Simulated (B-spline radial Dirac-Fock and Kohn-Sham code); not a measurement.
**Dipole and non-dipole photoemission parameters of Mt 5p1/2**

System: the Mt atom, configuration 1s2 2s2 2p6 3s2 3p6 3d10 4s2 4p6 4d10 4f14 5s2 5p6 5d10 5f14 6s2 6p6 6d7 7s2 (predicted ground configuration); threshold 583.2 eV (orbital energy of the model). The computed values come from a B-spline atomic structure program: Dirac-Hartree-Slater photoionisation with a Latter tail; cross sections with all multipoles, angular parameters from the dipole term and its interference with E2.

For linearly polarised light dσ/dΩ = σ/(4π) [1 + β P₂(cos θ) + (δ + γ cos²θ) sin θ cos φ], with θ from the polarisation vector and φ the angle between the beam and the projection of the electron momentum on the plane normal to the polarisation.

```
hν (eV)  σ (kb)      β      γ       δ
    722    35.7  1.076  0.490   0.006
    888       ?      ?      ?       ?
   1000    14.0  0.096  0.039   0.077
 1486.9    7.32  0.215  0.666   0.028
   1770    6.17  0.525  0.956  -0.002
   1780    6.14  0.535  0.963  -0.003
   2600    4.33  1.123  1.115  -0.041
   2610    4.31  1.128  1.114  -0.042
   3670    3.06  1.444  0.836  -0.045
   4000    2.80  1.498  0.742  -0.044
   5850    1.77  1.649  0.332  -0.036
 8047.8    1.14  1.700  0.097  -0.030
 9251.7   0.922  1.708  0.048  -0.027
  12900   0.539  1.703  0.083  -0.023
```

Q: Give the values at 888 eV.

A: σ = 18.9 kb, β = 0.350, γ = 0.089, δ = 0.065.
